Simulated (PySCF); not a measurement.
Here is a job for PySCF.
```python
from pyscf import gto, scf, solvent

mol = gto.M(
    atom='''
B    -0.44041029   -0.04213688    0.32881871
H    -1.42908407   -0.41104560    0.85668744
Cl    0.29831524    1.41848148    0.84281684
O     0.16285589   -0.68613245   -0.65953372
C    -0.27143629   -1.89627379   -1.23113805
H    -0.44861687   -1.72975572   -2.29525244
H     0.52157582   -2.63681981   -1.11204122
H    -1.18741196   -2.25917727   -0.75827558
''',
    basis='6-31g',
    verbose=4,
)

mf = scf.RHF(mol)
mf = mf.PCM()
mf.with_solvent.method = 'C-PCM'
mf.with_solvent.eps = 4.7113
mf.kernel()
```

What number of basis functions does HF/6-31G, C-PCM(chloroform) (PySCF) give?

48

What HOMO-LUMO gap does HF/6-31G, C-PCM(chloroform) give?

16.28 eV

What is the computed nuclear repulsion energy (HF/6-31G, C-PCM(chloroform))?

142.2371 Eh

Give the Mulliken (on the basis functions themselves) charges in atom order at the level HF/6-31G, C-PCM(chloroform).

B1 0.56, H2 -0.03, Cl3 -0.25, O4 -0.72, C5 -0.13, H6 0.19, H7 0.19, H8 0.18
